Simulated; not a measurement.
Born–Oppenheimer molecular dynamics of C$_{2}$H$_{8}$BN (12 atoms, charge 0, multiplicity 1). It starts from a rough guess of a transition structure, not a stationary point.

These are results of UKS LDA/STO-3G, not measurements.

```
ensemble                      : NVE (velocity Verlet)
time step                     : 0.5 fs
steps asked                   : 150
starting velocities drawn for : 100 K
seed                          : 813807
```

First frame:

```xyz
12
Properties=species:S:1:pos:R:3
B -0.223 1.267 0.667
N -0.642 -0.364 0.035
C 0.232 -1.422 0.488
C -0.209 0.345 -1.077
H 0.315 1.585 -0.712
H -1.174 1.909 0.826
H 0.747 1.213 1.303
H -0.013 -1.654 1.523
H 0.042 -2.313 -0.119
H 1.302 -1.182 0.422
H -1.020 0.671 -1.723
H 0.643 -0.054 -1.635
```

Q: What does the run give?

A: The run went to its last step.

```json
{
 "steps done": "150",
 "time covered": "75 fs",
 "mean temperature over the second half": "1437 K",
 "spread of the potential energy over the second half": "43.1 meV per atom",
 "mean potential energy of the second half above the start": "-144.2 meV per atom"
}
```

The conserved energy stayed within 0.64 meV per atom of its start (net change -0.28 meV per atom), so the integration is sound. The system heated up, since it started high on the potential surface and ran downhill. A run of 0.075 ps of so small a system gives no equilibrium averages. The orbitals stay closed-shell, which can raise the energy where a bond breaks towards radicals; this wasn't checked here. Limits of this set-up: minimal basis.

Q: What happens to the structure?

A: The step under study would form B1–H5 and break B1–N2, C4–H5. These pairs go: B1–H5 1.51 → 3.50 Å, B1–N2 1.80 → 1.61 Å, C4–H5 1.39 → 1.17 Å. In the last frame they stand as before the step (other bonds may differ from the relaxed reactants and products). Also parted: B1–C4 1.97 → 2.83 Å. It ends as one piece, C2H8BN. Pairs count as bonded within 1.25 times the sum of covalent radii (0.12 Å more for H–H). Another seed would give other details.

Q: How do temperature and energy run in time?

A: 
```json
{"time (fs)": "0.0", "T (K)": "100", "potential energy less start (eV)": "0.000", "conserved less start (meV/atom)": "0.00"}
{"time (fs)": "3.5", "T (K)": "313", "potential energy less start (eV)": "-0.277", "conserved less start (meV/atom)": "-0.10"}
{"time (fs)": "7.0", "T (K)": "538", "potential energy less start (eV)": "-0.567", "conserved less start (meV/atom)": "-0.08"}
{"time (fs)": "10.5", "T (K)": "631", "potential energy less start (eV)": "-0.688", "conserved less start (meV/atom)": "-0.16"}
{"time (fs)": "14.0", "T (K)": "390", "potential energy less start (eV)": "-0.374", "conserved less start (meV/atom)": "-0.01"}
{"time (fs)": "17.5", "T (K)": "526", "potential energy less start (eV)": "-0.554", "conserved less start (meV/atom)": "-0.21"}
{"time (fs)": "21.0", "T (K)": "764", "potential energy less start (eV)": "-0.861", "conserved less start (meV/atom)": "-0.22"}
{"time (fs)": "24.5", "T (K)": "559", "potential energy less start (eV)": "-0.594", "conserved less start (meV/atom)": "-0.04"}
{"time (fs)": "28.0", "T (K)": "475", "potential energy less start (eV)": "-0.487", "conserved less start (meV/atom)": "-0.23"}
{"time (fs)": "31.5", "T (K)": "561", "potential energy less start (eV)": "-0.597", "conserved less start (meV/atom)": "-0.04"}
{"time (fs)": "35.0", "T (K)": "717", "potential energy less start (eV)": "-0.798", "conserved less start (meV/atom)": "-0.07"}
{"time (fs)": "38.5", "T (K)": "827", "potential energy less start (eV)": "-0.942", "conserved less start (meV/atom)": "-0.26"}
{"time (fs)": "42.0", "T (K)": "905", "potential energy less start (eV)": "-1.040", "conserved less start (meV/atom)": "0.00"}
{"time (fs)": "45.5", "T (K)": "1085", "potential energy less start (eV)": "-1.274", "conserved less start (meV/atom)": "-0.07"}
{"time (fs)": "49.0", "T (K)": "1371", "potential energy less start (eV)": "-1.647", "conserved less start (meV/atom)": "-0.33"}
{"time (fs)": "52.5", "T (K)": "1635", "potential energy less start (eV)": "-1.986", "conserved less start (meV/atom)": "-0.17"}
{"time (fs)": "56.0", "T (K)": "1903", "potential energy less start (eV)": "-2.332", "conserved less start (meV/atom)": "-0.05"}
{"time (fs)": "59.5", "T (K)": "2265", "potential energy less start (eV)": "-2.806", "conserved less start (meV/atom)": "-0.62"}
{"time (fs)": "63.0", "T (K)": "1665", "potential energy less start (eV)": "-2.026", "conserved less start (meV/atom)": "-0.18"}
{"time (fs)": "66.5", "T (K)": "1420", "potential energy less start (eV)": "-1.707", "conserved less start (meV/atom)": "-0.02"}
{"time (fs)": "70.0", "T (K)": "1533", "potential energy less start (eV)": "-1.858", "conserved less start (meV/atom)": "-0.51"}
{"time (fs)": "73.5", "T (K)": "1188", "potential energy less start (eV)": "-1.411", "conserved less start (meV/atom)": "-0.32"}
```

Run time: 3.2 min on 1 thread of Arm Neoverse V2, on a shared host, peak memory 0.09 GiB.
